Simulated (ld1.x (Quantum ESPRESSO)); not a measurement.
An all-electron radial function and its pseudo partner (Ac (Z = 89))

Columns: radius, all-electron u(r) and pseudo u(r) of the 7s shell (level -13.92 eV) of actinium in the configuration [Rn] 5f0 6d1 7s0 7p0; PBE, scalar-relativistic, TM scheme, ld1.x (Quantum ESPRESSO) 7.5.

```
r (bohr)  all-electron  pseudo
   0.210       -0.0952  0.0223
   0.420        0.0801  0.0449
   0.630        0.1935  0.0680
   0.840       -0.0374  0.0921
   1.050       -0.2564  0.1176
   1.260       -0.3316  0.1455
   1.470       -0.2793  0.1773
   1.680       -0.1506  0.2147
   1.890        0.0091  0.2600
   2.100        0.1685  0.3148
   2.310        0.3097  0.3788
   2.520        0.4245  0.4483
   2.730        0.5104  0.5153
   2.940        0.5692  0.5695
   3.150        0.6038  0.6038
   3.360        0.6183  0.6183
   3.570        0.6163  0.6163
   3.780        0.6015  0.6015
   3.990        0.5773  0.5773
   4.200        0.5462  0.5462
   4.410        0.5107  0.5107
   4.620        0.4726  0.4726
   4.830        0.4335  0.4335
   5.040        0.3944  0.3944
   5.250        0.3564  0.3564
   5.460        0.3200  0.3200
```

Question: How many radial nodes do the two functions have?

Answer: The all-electron 7s function has n − l − 1 = 6 (the table is too coarse to show those close to the nucleus); the pseudo-wave has 0, since the states of the same l below it are removed with the core.

Question: At about which radius was the pseudo-wave matched?

Answer: 3.20 bohr. The columns agree to 0.0005 from 2.94 bohr on; several derivatives are matched, so the curves merge somewhat inside the radius.

Question: Where does each function peak?

Answer: Outermost all-electron maximum near 3.36 bohr, pseudo maximum near 3.36 bohr (to the table’s step).

Question: Is the pseudo-wave norm-conserving?

Answer: Yes: the TM scheme keeps the norm inside the radius equal to the all-electron one, which fixes the energy derivative of the logarithmic derivative at the level.

The calculation behind this took 2.9 s of wall time on one thread (processor not recorded).
